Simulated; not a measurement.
Reaction (ligand exchange at the Si–C bond): `C#C[SiH2]CO` + PH₃ → `C#C[SiH2]P` + CH₃OH

Computed with an electronic-structure code on PBE0-D4/def2-TZVP structures; ΔE is electronic, products minus reactants. CBS: MP2 limit from def2 TZ/QZ plus the TZ coupled-cluster correction, frozen cores. This one scheme is used for every species. DFT in def2-TZVPP. Each species was taken in one conformer, which may not be the lowest.

```json
{"species": "`C#C[SiH2]CO`", "LC-ωPBE energy (Eh)": "-482.43508"}
{"species": "PH₃", "LC-ωPBE energy (Eh)": "-343.05053"}
{"species": "`C#C[SiH2]P`", "LC-ωPBE energy (Eh)": "-709.79075"}
{"species": "CH₃OH", "LC-ωPBE energy (Eh)": "-115.70775"}
```

Task: Work out ΔE.

Result: ΔE = (-709.79075) + (-115.70775) − (-482.43508) − (-343.05053) = -0.01289 Eh = -0.35 eV. CCSD(T)/CBS gives -0.35 eV.

Largest T1 diagnostic among the species: 0.014.

Leaving LDA and LC-ωPBE aside and taking each functional with its dispersion term where it has one, the values, not all of them listed here, spread over 0.10 eV, from HSE06-D4 to ωB97M-V. LDA lies +0.08 eV from PBE without D4. At CCSD(T), def2-SVP lies +0.07 eV from the extrapolated value and def2-TZVPP +0.03 eV.

Wall-clock times of runs on species here (4 to 11 atoms): PBE0-D4/def2-TZVPP single point (4 runs), 0.65 to 4.2 s each; PBE0-D4/def2-TZVP vibrational analysis (4 runs), 8.5 s to 2.9 min each. They ran on 2 to 4 threads of Arm Neoverse V1 or virtual AMD Turin (where recorded). Some hosts were shared, so the times are rough. The program was a development build.
